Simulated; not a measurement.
Fl, 114 electrons, occupied as [Rn] 5f14 6d10 7s2 7p2 (a chosen configuration; the ground configuration is not known). Method: Dirac Kohn-Sham, AM05, spin-unpolarised, spherical densities, finite nucleus; open shells fill j = l - 1/2 first; Fermi nuclear charge, rms radius 6.1 fm (estimated from 0.836 A^(1/3) + 0.57 fm); computed with a radial shooting solver on a logarithmic mesh with Libxc functionals.

Normalised radial functions P(r) = r R(r) (large component), r in bohr:

r           6p3/2    6d5/2    7p3/2
0.001661   0.0084   0.0001   0.0018
0.002325   0.0150   0.0002   0.0032
0.003227   0.0257   0.0005   0.0056
0.004516   0.0438   0.0011   0.0095
0.006268   0.0715   0.0027   0.0155
0.008772   0.1126   0.0066   0.0245
0.01227    0.1656   0.0152   0.0359
0.01704    0.2176   0.0327   0.0472
0.02384    0.2414   0.0668   0.0524
0.0331     0.1883   0.1212   0.0408
0.04632    0.0169   0.1908   0.0036
0.0643    -0.2169   0.2328  -0.0472
0.08998   -0.3194   0.1699  -0.0692
0.1249    -0.0699  -0.0418  -0.0146
0.1748     0.3656  -0.2820   0.0797
0.2446     0.3208  -0.2303   0.0678
0.3395    -0.3307   0.1786  -0.0745
0.4751    -0.5886   0.4575  -0.1217
0.6595     0.1852   0.1090   0.0581
0.9229     1.0317  -0.5692   0.2103
1.281      1.0019  -0.8991   0.0813
1.793      0.4807  -0.7457  -0.2242
2.489      0.1276  -0.4161  -0.4530
3.483      0.0162  -0.1584  -0.5071
4.873      0.0008  -0.0395  -0.4121
6.765      0.0000  -0.0060  -0.2595
9.467      0.0000  -0.0004  -0.1199
13.14      0.0000  0.0000  -0.0393

6p3/2: eigenvalue -64.312 eV, 4 radial nodes at r = 0.0475, 0.132, 0.292, 0.622 bohr, <r> = 1.17 bohr, 90 % of the charge inside 1.66 bohr. 6d5/2: eigenvalue -12.780 eV, 3 radial nodes at r = 0.118, 0.299, 0.697 bohr, <r> = 1.62 bohr, 90 % of the charge inside 2.43 bohr. 7p3/2 (empty): eigenvalue -1.310 eV, 5 radial nodes at r = 0.0474, 0.131, 0.290, 0.606, 1.41 bohr, <r> = 4.43 bohr, 90 % of the charge inside 7.05 bohr.

Cost: the calculation behind this took 0.33 s of wall time on one thread (processor not recorded).
